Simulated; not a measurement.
O3 (SMILES O=[O+][O-]) at its MP2/cc-pVTZ minimum, average atomic masses, point group C2v.
(charge 0, multiplicity 1):
```xyz
3

O     -1.08639    -0.25171     0.00000
O     -0.01116     0.44915     0.00000
O      1.09755    -0.19745     0.00000
```

Cores are frozen in the correlated methods.

Codes used: the program. Each number belongs to the level named beside it.

MP2/cc-pVTZ harmonic frequencies (cm⁻¹): 743 1166 2241.

Question: Work out the rotational constants, the zero-point energy, and the ideal-gas entropy and heat capacity at 298.15 K and 1 bar (rigid rotor, harmonic oscillator).

Answer: 
Principal moments 4.844, 38.178, 43.022 u Å² give 16.8576/I = 3.480, 0.4416, 0.3918 cm⁻¹. Zero point: Σω/2 = 2074 cm⁻¹ = 5.93 kcal/mol. Translation R(1.5 ln M + 2.5 ln T − 1.1517) with M = 47.997 u: 157.13 J/(mol K). Rotation with σ = 2: q = 3407.1, S = R(ln q + 3/2) = 80.10. Vibration, summed over R(u/(eᵘ − 1) − ln(1 − e⁻ᵘ)) with u = 1.43878ω/T: 1.29, of which the lowest mode gives 1.09. S° = 238.5 J/(mol K); C_p = 4R + 4.11 = 37.37 J/(mol K).

Unrestricted orbitals would lower the restricted determinant under this MP2. Ozone's antisymmetric stretch, here 2241 cm⁻¹, comes out far too high at this level, and the zero-point energy with it.
